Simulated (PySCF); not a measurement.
## Atomic charges against the basis set

Compound: CF3CH(OH)CH3, C3H5F3O.
SMILES with atom numbers: `[CH3:1][C@H:2]([OH:3])[C:4]([F:5])([F:6])[F:7]` (hydrogens: H8, H9, H10 on C1; H11 on C2; H12 on O3)

PBE0 throughout (PySCF), one geometry, spherical d and f functions. Isolated species at its PBE0-D3(BJ)/def2-SVP geometry (one conformer only). Atoms taken as equivalent share a column and are averaged. The first 7 of 8 kinds of atom are listed.

Mulliken charges (e):

| basis | functions | C1 | C2 | O3 | C4 | F5/F6/F7 | H8/H9/H10 | H11 |
| --- | --- | --- | --- | --- | --- | --- | --- | --- |
| STO-3G | 40 | -0.240 | +0.006 | -0.288 | +0.325 | -0.118 | +0.091 | +0.072 |
| pcSseg-0 | 73 | -0.613 | -0.138 | -0.653 | +0.985 | -0.328 | +0.255 | +0.259 |
| 6-31G | 73 | -0.488 | -0.037 | -0.596 | +0.790 | -0.279 | +0.196 | +0.191 |
| 6-31G* | 108 | -0.554 | -0.021 | -0.642 | +0.935 | -0.305 | +0.199 | +0.172 |
| cc-pVDZ | 123 | -0.054 | -0.044 | -0.251 | +0.496 | -0.172 | +0.060 | +0.036 |
| def2-SVP | 123 | -0.059 | -0.005 | -0.305 | +0.514 | -0.186 | +0.062 | +0.047 |
| pcSseg-1 | 144 | -0.257 | -0.069 | -0.425 | +0.795 | -0.270 | +0.135 | +0.125 |
| aug-cc-pVDZ | 206 | +0.427 | +0.440 | -0.557 | +1.523 | -0.498 | -0.071 | -0.232 |
| 6-311+G(2d,p) | 219 | -0.488 | +0.044 | -0.392 | +0.849 | -0.316 | +0.172 | +0.134 |
| def2-TZVP | 247 | -0.379 | +0.055 | -0.428 | +0.422 | -0.165 | +0.138 | +0.093 |
| cc-pVTZ | 280 | -0.293 | +0.011 | -0.319 | +0.488 | -0.163 | +0.108 | +0.073 |
| IGLO-III | 295 | -0.395 | +0.047 | -0.408 | +0.512 | -0.201 | +0.141 | +0.128 |
| pcSseg-2 | 322 | -0.086 | +0.165 | -0.399 | +0.686 | -0.251 | +0.050 | +0.036 |

IAO charges (e):

| basis | functions | C1 | C2 | O3 | C4 | F5/F6/F7 | H8/H9/H10 | H11 |
| --- | --- | --- | --- | --- | --- | --- | --- | --- |
| STO-3G | 40 | -0.400 | -0.058 | -0.332 | +0.427 | -0.145 | +0.144 | +0.120 |
| pcSseg-0 | 73 | -0.434 | +0.019 | -0.500 | +0.723 | -0.260 | +0.163 | +0.143 |
| 6-31G | 73 | -0.442 | +0.033 | -0.517 | +0.719 | -0.262 | +0.166 | +0.144 |
| 6-31G* | 108 | -0.426 | +0.060 | -0.529 | +0.792 | -0.280 | +0.155 | +0.127 |
| cc-pVDZ | 123 | -0.426 | +0.061 | -0.529 | +0.786 | -0.279 | +0.154 | +0.127 |
| def2-SVP | 123 | -0.415 | +0.060 | -0.527 | +0.788 | -0.280 | +0.152 | +0.126 |
| pcSseg-1 | 144 | -0.424 | +0.060 | -0.536 | +0.789 | -0.282 | +0.156 | +0.132 |
| aug-cc-pVDZ | 206 | -0.435 | +0.062 | -0.552 | +0.797 | -0.285 | +0.160 | +0.136 |
| 6-311+G(2d,p) | 219 | -0.437 | +0.061 | -0.552 | +0.796 | -0.285 | +0.161 | +0.137 |
| def2-TZVP | 247 | -0.437 | +0.061 | -0.550 | +0.806 | -0.287 | +0.160 | +0.135 |
| cc-pVTZ | 280 | -0.439 | +0.061 | -0.548 | +0.805 | -0.286 | +0.160 | +0.134 |
| IGLO-III | 295 | -0.438 | +0.060 | -0.553 | +0.801 | -0.286 | +0.161 | +0.137 |
| pcSseg-2 | 322 | -0.438 | +0.060 | -0.552 | +0.805 | -0.287 | +0.160 | +0.136 |

Hirshfeld charges (e):

```csv
basis,functions,C1,C2,O3,C4,F5/F6/F7,H8/H9/H10,H11
STO-3G,40,-0.042,+0.055,-0.190,+0.239,-0.087,+0.023,+0.005
pcSseg-0,73,-0.109,+0.033,-0.226,+0.246,-0.091,+0.044,+0.032
6-31G,73,-0.103,+0.035,-0.231,+0.248,-0.096,+0.047,+0.036
6-31G*,108,-0.105,+0.030,-0.225,+0.239,-0.090,+0.044,+0.034
cc-pVDZ,123,-0.119,+0.017,-0.208,+0.235,-0.084,+0.045,+0.033
def2-SVP,123,-0.122,+0.019,-0.214,+0.244,-0.087,+0.046,+0.035
pcSseg-1,144,-0.124,+0.017,-0.217,+0.250,-0.088,+0.047,+0.038
aug-cc-pVDZ,206,-0.131,+0.009,-0.213,+0.244,-0.088,+0.051,+0.044
"6-311+G(2d,p)",219,-0.123,+0.009,-0.214,+0.244,-0.091,+0.050,+0.045
def2-TZVP,247,-0.126,+0.012,-0.214,+0.242,-0.089,+0.050,+0.042
cc-pVTZ,280,-0.128,+0.013,-0.213,+0.242,-0.087,+0.049,+0.041
IGLO-III,295,-0.131,+0.010,-0.214,+0.244,-0.089,+0.051,+0.044
pcSseg-2,322,-0.131,+0.011,-0.215,+0.243,-0.088,+0.051,+0.044
```

ESP-fitted charges (e):

```tsv
basis	functions	C1	C2	O3	C4	F5/F6/F7	H8/H9/H10	H11
STO-3G	40	-0.515	+0.205	-0.446	+0.488	-0.158	+0.145	+0.018
pcSseg-0	73	-0.605	+0.250	-0.648	+0.803	-0.269	+0.181	+0.046
6-31G	73	-0.500	+0.207	-0.650	+0.683	-0.240	+0.161	+0.058
6-31G*	108	-0.502	+0.264	-0.563	+0.326	-0.139	+0.156	+0.036
cc-pVDZ	123	-0.434	+0.226	-0.527	+0.439	-0.172	+0.137	+0.033
def2-SVP	123	-0.439	+0.229	-0.548	+0.456	-0.177	+0.139	+0.038
pcSseg-1	144	-0.460	+0.239	-0.573	+0.483	-0.186	+0.146	+0.042
aug-cc-pVDZ	206	-0.494	+0.232	-0.550	+0.414	-0.169	+0.159	+0.052
6-311+G(2d,p)	219	-0.514	+0.249	-0.572	+0.413	-0.171	+0.165	+0.052
def2-TZVP	247	-0.508	+0.238	-0.554	+0.384	-0.161	+0.162	+0.052
cc-pVTZ	280	-0.489	+0.238	-0.536	+0.371	-0.156	+0.155	+0.047
IGLO-III	295	-0.489	+0.223	-0.547	+0.372	-0.157	+0.159	+0.058
pcSseg-2	322	-0.504	+0.224	-0.558	+0.461	-0.181	+0.161	+0.055
```

Some averages cover members that differ in this geometry, most widely: H8/H9/H10, ESP-fitted in pcSseg-0 +0.154 to +0.209; H8/H9/H10, ESP-fitted in 6-31G +0.133 to +0.186; F5/F6/F7, ESP-fitted in def2-TZVP -0.183 to -0.139; H8/H9/H10, Mulliken in aug-cc-pVDZ -0.094 to -0.049 e.

Question: Which scheme is steadiest as the basis changes?

Answer: Largest range over the bases for any column: Hirshfeld 0.09 e, IAO 0.38 e, ESP-fitted 0.48 e, Mulliken 1.20 e. Hirshfeld charges move least and Mulliken charges most, counted in e. Without the minimal STO-3G basis the ranges are Hirshfeld 0.03, IAO 0.09, ESP-fitted 0.48, Mulliken 1.10 e.

Question: How much do the charges still move between the two largest bases, IGLO-III and pcSseg-2?

Answer: At most, over all atoms: Mulliken 0.308 e, IAO 0.004 e, Hirshfeld 0.001 e, ESP-fitted 0.089 e.

Question: What do the same runs give for the total energy, the frontier levels and the dipole moment?

Answer: 
```
        basis  energy (Eh)  HOMO (eV)  LUMO (eV)  μ (D)
       STO-3G    -484.8171      -4.25       8.07   0.96
     pcSseg-0    -490.4386      -8.47       1.71   1.74
        6-31G    -491.4489      -8.47       1.96   1.77
       6-31G*    -491.5793      -8.21       2.33   1.39
      cc-pVDZ    -491.6205      -8.28       1.74   1.45
     def2-SVP    -491.2249      -8.42       1.66   1.51
     pcSseg-1    -491.5542      -8.62       1.26   1.57
  aug-cc-pVDZ    -491.6643      -8.68      -0.17   1.60
6-311+G(2d,p)    -491.7567      -8.72       0.15   1.64
    def2-TZVP    -491.8056      -8.64       0.99   1.58
      cc-pVTZ    -491.7820      -8.56       1.11   1.52
     IGLO-III    -491.8142      -8.68       0.59   1.60
     pcSseg-2    -491.8039      -8.71       0.47   1.62
```

The dipole is fixed by the density alone, so its range of 0.81 D shows that the density itself changes with the basis, not only its division among atoms.

Timing: 13 timed runs behind this (inputs of 12 atoms) took 3.2 to 52 s of wall time each (median 14 s), on one thread of Arm Neoverse V1 (where recorded). Among them: PBE0/STO-3G NMR shielding, 3.2 s; PBE0/6-31G NMR shielding, 6.4 s; PBE0/def2-SVP NMR shielding, 14 s; PBE0/aug-cc-pVDZ NMR shielding, 27 s; PBE0/def2-TZVP NMR shielding, 43 s; PBE0/IGLO-III NMR shielding, 52 s. This isn't a like-for-like benchmark. Some hosts were shared with other jobs, which can slow a run.
